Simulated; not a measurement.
Four-centre ligand exchange

Start structure (C3H12SeSi, closed shell), relaxed at PBE0-D4/def2-TZVP:

```xyz
17
angstrom
Si 0.4059 -0.3472 0.1122
H -0.6160 -1.1714 0.8351
C 0.6823 1.2318 1.0783
C 1.9861 -1.3469 0.0075
C -0.2501 0.0382 -1.5979
H -2.5904 -0.1320 1.0611
Se -3.5606 0.9605 0.9118
H 1.0208 1.0217 2.0960
H 1.4413 1.8529 0.5942
H -0.2387 1.8169 1.1396
H 2.3620 -1.5962 1.0029
H 1.8262 -2.2823 -0.5345
H 2.7665 -0.7861 -0.5147
H 0.4773 0.6221 -2.1687
H -1.1727 0.6208 -1.5355
H -0.4607 -0.8757 -2.1590
H -4.0793 0.3730 -0.3284
```

The step: C₃H₁₀Si (C[SiH](C)C) + H₂Se → C₃H₁₀SeSi ([CH3][Si]([CH3])([CH3])[SeH]) + H₂; bonds formed: Si1–Se7, H2–H6; bonds broken: Si1–H2, H6–Se7. Program: an electronic-structure code. Basis: def2-TZVPP and def2-QZVPP. Cores are frozen in the correlated methods. Filled d shells of the heavier atoms are correlated. The def2 sets are not built for correlating such inner shells, so the correlated values are less sure here. Extrapolation: Hartree–Fock as exp(−7.88 √X), correlation as X^−2.97. Energies below are by CCSD(T) at an estimated basis limit (MP2 extrapolated from triple and quadruple zeta, plus CCSD(T) − MP2 in triple zeta).

**Question.** What are the electronic barrier and the energy of the step, from the start structure to the end structure? (An estimate is asked for; the value comes from the calculation.)

**Answer.** Computed: Barrier 44.58 kcal/mol; step energy -12.28 kcal/mol (downhill); reverse barrier, their difference, 56.86 kcal/mol. Barrier and step energy count from the start structure, the reverse barrier from the end structure.

The saddle point: One imaginary mode of 795i cm⁻¹.
```json
{"pair": "Si1–Se7", "start (Å)": "4.25", "saddle (Å)": "2.79", "end (Å)": "2.30"}
{"pair": "H2–H6", "start (Å)": "2.24", "saddle (Å)": "0.88", "end (Å)": "0.75"}
{"pair": "Si1–H2", "start (Å)": "1.50", "saddle (Å)": "1.78", "end (Å)": "4.21"}
{"pair": "H6–Se7", "start (Å)": "1.47", "saddle (Å)": "1.98", "end (Å)": "3.26"}
```

Zero-point energy (harmonic, PBE0-D4): ZPE is 83.68 kcal/mol at the start and 83.17 kcal/mol at the saddle, so the barrier goes from 44.58 to 44.06 kcal/mol.

The T1 diagnostic stays at or below 0.011.

Labels in which every atom is bracketed show which atoms are joined, not bond orders.

For scale, one of the runs: CCSD(T)/def2-TZVPP, 351 basis functions, launched by `dft run in.yaml --threads 5 --pin off --events-out ev --progress --plain --max-ram 66560MiB --backend cuda --devices 0, --max-vram 37GiB`. The run took 18 s on 5 CPU threads of an AMD EPYC 7R13 and a share of one NVIDIA H100 (shared host), with 0.86 GiB of host memory at its peak.
